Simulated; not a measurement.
Starting geometry of a relaxation: WOCl4, start shape: pentagonal planar.

```xyz
6

W      0.0294    -0.0906     0.0000
Cl     2.5962    -0.0906     0.0000
Cl     0.8226     2.3505     0.0000
Cl    -2.0471     1.4181     0.0000
Cl    -2.0471    -1.5993     0.0000
O      0.6460    -1.9881     0.0000
```
Charge 0, spin multiplicity 1.

Level of theory: PBE0/def2-TZVP with def2 ECPs, restricted.

After 26 energy evaluations the energy has fallen by 420.8 kJ/mol and it ends as a complex of Cl2OW + Cl2 (closest contact Cl2···Cl3 3.7 Å). Against the intended bonding: No longer counted as bonds: W1–Cl3 (2.57 → 4.08 Å), W1–Cl4 (2.57 → 5.14 Å). Newly counted as bonds: Cl3–Cl4 (3.02 → 1.98 Å). The end point (Cs): very flat minimum (lowest mode 9i cm⁻¹; its symmetry is not resolved).

Final geometry:
```xyz
6

W      0.6182    -1.3870     0.0001
Cl     2.3775    -0.0159     0.0002
Cl    -0.2525     2.5983    -0.0001
Cl    -2.2114     2.8998    -0.0001
Cl    -1.5886    -1.1001     0.0003
O      1.0568    -2.9951    -0.0003
```

Another start of this set ends 419.7 kJ/mol lower at this level (square pyramidal, O at the apex, trans Cl/Cl, Cl/Cl; C4v). Spin–orbit coupling is left out, which matters for heavy atoms. The multiplicity was held at 1; other spin states were not compared, and one may lie lower. Distances between the pieces and their soft modes are only loosely converged. Bonds are judged by distance (1.2 times the sum of covalent radii, 1.32 for bridging hydrogen, 1.5 where pieces are held stiffly; atoms across a flat four-ring of two O, N, S or halogen bridges, and doubly bridged s-block atoms, are not joined).
